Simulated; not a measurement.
C₂H₉B₇ (relaxed from a model of closo-1,7-C2B7, whose bonding it doesn't keep). Charge 0, multiplicity 1. Geometry r2SCAN-D4/def2-SVP.

```xyz
18

B     0.074   -1.172    0.847
B    -1.021    0.486   -0.922
B    -0.210    1.608    0.068
B     0.194   -1.102   -0.938
B     1.498   -0.622    0.045
B     0.775    0.583    1.037
B    -1.104    0.365    0.863
C    -1.176   -0.899   -0.164
C     0.895    0.693   -0.654
H     0.039   -2.082    1.625
H    -1.670    0.801   -1.877
H    -2.036   -1.556   -0.280
H    -0.266    2.802    0.050
H     0.320   -1.798   -1.903
H     2.636   -0.986    0.011
H     1.462    1.101    1.870
H    -1.984    0.559    1.652
H     1.574    1.218   -1.330
```

Another isomer (singlet) lies 0.73 eV lower at PBE0-D4/def2-TZVP; other spin states weren't run for this one.

Question: Estimate the orbital energies around the gap (eV) with PBE-D4/def2-SVP, PBE-D4/def2-TZVP, BLYP-D4/def2-TZVP, PBE0-D4/def2-SVP, PBE0-D4/def2-TZVP.

Answer: 
```csv
orbital,PBE-D4/def2-SVP,PBE-D4/def2-TZVP,BLYP-D4/def2-TZVP,PBE0-D4/def2-SVP,PBE0-D4/def2-TZVP
HOMO−5,-8.46,-8.53,-8.43,-9.89,-9.91
HOMO−4,-8.45,-8.49,-8.40,-9.85,-9.85
HOMO−3,-8.37,-8.39,-8.23,-9.63,-9.62
HOMO−2,-7.90,-7.93,-7.77,-9.14,-9.12
HOMO−1,-7.80,-7.84,-7.68,-8.99,-8.98
HOMO,-6.85,-6.87,-6.69,-7.93,-7.90
LUMO,-2.71,-2.75,-2.53,-1.86,-1.88
LUMO+1,-0.46,-0.64,-0.49,0.57,0.35
LUMO+2,-0.03,-0.24,-0.16,0.92,0.48
LUMO+3,0.50,-0.21,-0.05,1.38,0.69
LUMO+4,1.26,0.64,0.65,2.26,1.34
LUMO+5,1.54,0.95,0.99,2.44,1.56
```

Wall-clock times with 18 atoms in the input: PBE-D4/def2-SVP single point, 2.6 s; PBE0-D4/def2-SVP single point, 4.4 s; BLYP-D4/def2-TZVP single point, 7.5 s; PBE-D4/def2-TZVP single point, 9 s; PBE0-D4/def2-TZVP single point, 11 s. They ran on 4 threads of Intel Xeon Platinum 8375C. Each time covers all that its run computed. The hosts were shared, so the times are rough. The program was a development build.
